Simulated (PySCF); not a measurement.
Isomers of C7H11ClSi, mass 158.032 u with the commonest isotopes. The calculation used PBE0/pcSseg-1 in PySCF (dipole) on a GFN2-xTB geometry, gas phase. One conformer each, none proved a minimum here; rigid rotors.

**Question.** Order these by dipole moment, smallest first.
A. `[CH2:1]=[C:2]1[CH2:3][C@H:4]1[SiH2:5][C:6]1([Cl:7])[CH2:8][CH2:9]1` with C3–C4–Si5–C6 23°, C4–Si5–C6–Cl7 64°
B. `[CH:1]#[C:2][C@@H:3]1[CH2:4][CH2:5][SiH2:6][CH2:7][C@H:8]1[Cl:9]` with C2–C3–C4–C5 -59°, C3–C4–C5–Si6 -58°, C4–C5–Si6–C7 47°, C5–Si6–C7–C8 -46°
C. `[Cl:1][CH2:2][SiH2:3][C:4]1=[CH:5][C@H:6]1[CH:7]1[CH2:8][CH2:9]1` with Cl1–C2–Si3–C4 -63°, C2–Si3–C4–C5 -169°, C5–C6–C7–C8 -125°
D. `[CH:1]#[C:2][Si@@H:3]1[CH2:4][CH2:5][CH2:6][CH2:7][C@@H:8]1[Cl:9]` with C2–Si3–C4–C5 -69°, Si3–C4–C5–C6 -57°, C4–C5–C6–C7 69°, C5–C6–C7–C8 -70°

**Answer.** B (1.67 D), A (1.81 D), C (1.97 D), D (2.57 D).

**Question.** Order these by rotational constant C, smallest first.
A. `[CH2:1]=[C:2]1[CH2:3][C@@H:4]([C:5]2([Cl:6])[CH2:7][CH2:8]2)[SiH2:9]1` with C3–C4–C5–Cl6 -71°
B. `[CH2:1]=[C:2]1[CH2:3][C@H:4]1[SiH2:5][C:6]1([Cl:7])[CH2:8][CH2:9]1` with C3–C4–Si5–C6 23°, C4–Si5–C6–Cl7 64°
C. `[Cl:1][CH2:2][SiH2:3][C:4]1=[CH:5][C@H:6]1[CH:7]1[CH2:8][CH2:9]1` with Cl1–C2–Si3–C4 -63°, C2–Si3–C4–C5 -169°, C5–C6–C7–C8 -125°
D. `[CH:1]#[C:2][C@@H:3]1[CH2:4][CH2:5][SiH2:6][CH2:7][C@H:8]1[Cl:9]` with C2–C3–C4–C5 -59°, C3–C4–C5–Si6 -58°, C4–C5–Si6–C7 47°, C5–Si6–C7–C8 -46°

**Answer.** C (606.2 MHz), A (646.8 MHz), B (761.6 MHz), D (846.4 MHz).

**Question.** Order these by rotational constant A, smallest first.
A. `[CH:1]#[C:2][C@@H:3]1[CH2:4][CH2:5][SiH2:6][CH2:7][C@H:8]1[Cl:9]` with C2–C3–C4–C5 -59°, C3–C4–C5–Si6 -58°, C4–C5–Si6–C7 47°, C5–Si6–C7–C8 -46°
B. `[CH:1]#[C:2][Si@@H:3]1[CH2:4][CH2:5][CH2:6][CH2:7][C@@H:8]1[Cl:9]` with C2–Si3–C4–C5 -69°, Si3–C4–C5–C6 -57°, C4–C5–C6–C7 69°, C5–C6–C7–C8 -70°
C. `[CH2:1]=[C:2]1[CH2:3][C@@H:4]([C:5]2([Cl:6])[CH2:7][CH2:8]2)[SiH2:9]1` with C3–C4–C5–Cl6 -71°
D. `[Cl:1][CH2:2][SiH2:3][C:4]1=[CH:5][C@H:6]1[CH:7]1[CH2:8][CH2:9]1` with Cl1–C2–Si3–C4 -63°, C2–Si3–C4–C5 -169°, C5–C6–C7–C8 -125°
E. `[CH2:1]=[C:2]1[CH2:3][C@H:4]1[SiH2:5][C:6]1([Cl:7])[CH2:8][CH2:9]1` with C3–C4–Si5–C6 23°, C4–Si5–C6–Cl7 64°

**Answer.** B (1351 MHz), A (1429 MHz), D (1470 MHz), E (1739 MHz), C (2114 MHz).

```json
{"SMILES": "C=C1C[C@H]1[SiH2]C1(Cl)CC1", "point group": "C1", "Ia (u·Å²)": "290.66", "Ib (u·Å²)": "550.58", "Ic (u·Å²)": "663.57", "κ": "-0.68", "μa (D)": "0.45", "μb (D)": "1.59", "μc (D)": "0.73"}
{"SMILES": "ClC[SiH2]C1=C[C@H]1C1CC1", "point group": "C1", "Ia (u·Å²)": "343.69", "Ib (u·Å²)": "606.37", "Ic (u·Å²)": "833.65", "κ": "-0.47", "μa (D)": "0.06", "μb (D)": "1.36", "μc (D)": "1.41"}
{"SMILES": "C=C1C[C@@H](C2(Cl)CC2)[SiH2]1", "point group": "C1", "Ia (u·Å²)": "239.07", "Ib (u·Å²)": "658.95", "Ic (u·Å²)": "781.37", "κ": "-0.84", "μa (D)": "1.47", "μb (D)": "1.20", "μc (D)": "0.33"}
{"SMILES": "C#C[C@@H]1CC[SiH2]C[C@H]1Cl", "point group": "C1", "Ia (u·Å²)": "353.77", "Ib (u·Å²)": "467.02", "Ic (u·Å²)": "597.08", "κ": "-0.19", "μa (D)": "1.63", "μb (D)": "0.17", "μc (D)": "0.37"}
{"SMILES": "C#C[Si@@H]1CCCC[C@@H]1Cl", "point group": "C1", "Ia (u·Å²)": "374.20", "Ib (u·Å²)": "479.00", "Ic (u·Å²)": "670.88", "κ": "0.01", "μa (D)": "2.56", "μb (D)": "0.15", "μc (D)": "0.20"}
```

Timing: 5 timed runs behind this (PBE0/pcSseg-1 NMR shielding; inputs of 20 atoms) needed 46 s to 1.8 min of wall time each (median 88 s), on one thread of Arm Neoverse N1 or Arm Neoverse V2. The hosts were shared, so the times are rough.
